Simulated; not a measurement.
Lr2+, configuration [Hg] 5f14 6p5.5 7s1.5 (fractional occupations, a model configuration). Calculated with a radial shooting solver on a logarithmic mesh with Libxc functionals: Dirac Kohn-Sham, PBE, spin-unpolarised, spherical densities, point nucleus; open shells fill j = l - 1/2 first.

Normalised radial functions P(r) = r R(r) (large component), r in bohr:

r           6s1/2    5f5/2    7s1/2
0.001692   0.1304   0.0000   0.0476
0.002713   0.1518   0.0000   0.0554
0.004349   0.1565   0.0000   0.0571
0.006917   0.1239   0.0001   0.0452
0.01109    0.0294   0.0005   0.0107
0.01778   -0.1214   0.0025  -0.0443
0.02827   -0.2284   0.0113  -0.0833
0.04533   -0.1000   0.0468  -0.0363
0.07267    0.2500   0.1588   0.0913
0.1156     0.1945   0.3909   0.0702
0.1853    -0.3964   0.5953  -0.1449
0.2971     0.0132   0.2712   0.0102
0.4725     0.6009  -0.6198   0.2090
0.7575    -0.5955  -1.1073  -0.2433
1.214     -1.0643  -0.7686  -0.1861
1.931     -0.3767  -0.3019   0.4970
3.096     -0.0333  -0.0633   0.6430
4.964     -0.0004  -0.0051   0.2231
7.895     0.0000  -0.0001   0.0176

6s1/2: eigenvalue -89.234 eV, 5 radial nodes at r = 0.0123, 0.0523, 0.135, 0.295, 0.626 bohr, <r> = 1.17 bohr, 90 % of the charge inside 1.66 bohr. 5f5/2: eigenvalue -31.603 eV, 1 radial node at r = 0.347 bohr, <r> = 0.968 bohr, 90 % of the charge inside 1.53 bohr. 7s1/2: eigenvalue -19.100 eV, 6 radial nodes at r = 0.0123, 0.0523, 0.135, 0.293, 0.609, 1.39 bohr, <r> = 2.94 bohr, 90 % of the charge inside 4.19 bohr.

The calculation behind this took 0.21 s on one thread (processor not recorded).
